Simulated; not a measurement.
Reactions of C2H9AlSSi (`C[SiH2][CH2][AlH][SH]`).

Gas-phase electronic energies from the program, PBE0-D4/def2-TZVP geometries. CBS: MP2 limit from def2 TZ/QZ plus the TZ coupled-cluster correction, frozen cores. This one scheme is used for every species. DFT in def2-TZVPP. For Se outer-core shells are correlated without core-valence functions, which leaves a few kJ/mol of doubt a bond. Scalar relativity is left out up to krypton. One conformer a species, not always the lowest.

| reaction | HF/CBS(def2) (eV) | r2SCAN-D4 (eV) |
| --- | --- | --- |
| `C[SiH2][CH2][AlH][SH]` + `C=N` → `C=NC[SiH2]C` + `[AlH2][SH]` | 0.68 | 0.79 |
| `C[SiH2][CH2][AlH][SH]` + `[SiH3]S` → `[SiH3][S][AlH][SH]` + `C[SiH2]C` | -1.17 | -1.13 |
| `C[SiH2][CH2][AlH][SH]` + `B[SeH]` → `B[Se][CH2][AlH][SH]` + `C[SiH3]` | 0.55 | 0.41 |
| `C[SiH2][CH2][AlH][SH]` + `NCF` → `FC[NH][AlH][SH]` + `C[SiH2]C` | -0.89 | -0.73 |
| `C[SiH2][CH2][AlH][SH]` + `BS` → `BS[SiH2]C` + `[CH3][AlH][SH]` | -0.53 | -0.45 |
| `C[SiH2][CH2][AlH][SH]` + `OCO` → `C[SiH2]OCO` + `[CH3][AlH][SH]` | -1.06 | -0.82 |
| `C[SiH2][CH2][AlH][SH]` → `[CH3][AlH][SH]` + `C[SiH]` | 2.29 | 2.72 |
| `C[SiH2][CH2][AlH][SH]` + `NC[SiH3]` → `[SiH3]C[NH][AlH][SH]` + `C[SiH2]C` | -0.88 | -0.80 |
| `C[SiH2][CH2][AlH][SH]` + `C=NC(=N)O` → `N=[C](O)[AlH][SH]` + `C=NC[SiH2]C` | 0.79 | 0.80 |
| `C[SiH2][CH2][AlH][SH]` → `C[CH2][AlH][SH]` + `[SiH2]` | 2.87 | 3.40 |

**Question.** Give the CCSD(T)/CBS values in the same order. (Estimate.)

**Answer.** Computed: 0.83, -1.12, 0.39, -0.73, -0.44, -0.80, 2.56, -0.79, 0.75, 3.17 eV.

Largest T1 diagnostic: 0.015, for `C=NC(=N)O`.

Wall-clock times of runs on species here (3 to 14 atoms): PBE0-D4/def2-TZVPP single point (24 runs), 0.25 to 8.5 s each; r2SCAN-D4/def2-TZVPP single point (24 runs), 0.55 to 14 s each; PBE0-D4/def2-TZVP vibrational analysis (17 runs), 0.9 s to 6.4 min each; CCSD(T)/def2-TZVPP single point (24 runs), 0.35 s to 16 min each. They ran on 2 to 4 threads of various AMD EPYC, Arm Neoverse and Intel Xeon processors (where recorded). Some hosts were shared, so the times are rough. The program was a development build.
